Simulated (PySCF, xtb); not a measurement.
C2H5O2, SMILES C(=[OH+])(C)O, charge +1.

Coordinates come from a B3LYP-D3(BJ)/def2-SVP optimisation. The isomer is the one that the SMILES or the coordinates give; other isomers of the formula were not compared. One conformer was computed; it need not be the lowest.

Method: C-PCM-B3LYP/def2-SVP in PySCF.

The values are the electrostatic part of the solvation free energy, E(continuum) − E(gas) at the gas-phase geometry, in a cavity of scaled van der Waals radii (PySCF's table); cavitation and dispersion terms are not included. In vacuum the orbital gap is 9.16 eV.

Computed values in water (ε = 78.36), ethanol (ε = 24.85), cyclohexanone (ε = 15.62):
```tsv
solvent	ε	ΔG(elec) (kcal/mol)	gap (eV)
water	78.36	-68.0	9.15
ethanol	24.85	-66.1	9.15
cyclohexanone	15.62	-64.4	9.15
```

For comparison, GFN2-xTB/ALPB(water) (xtb, at the GFN2-xTB geometry, all terms of that model) gives -71.7 kcal/mol.
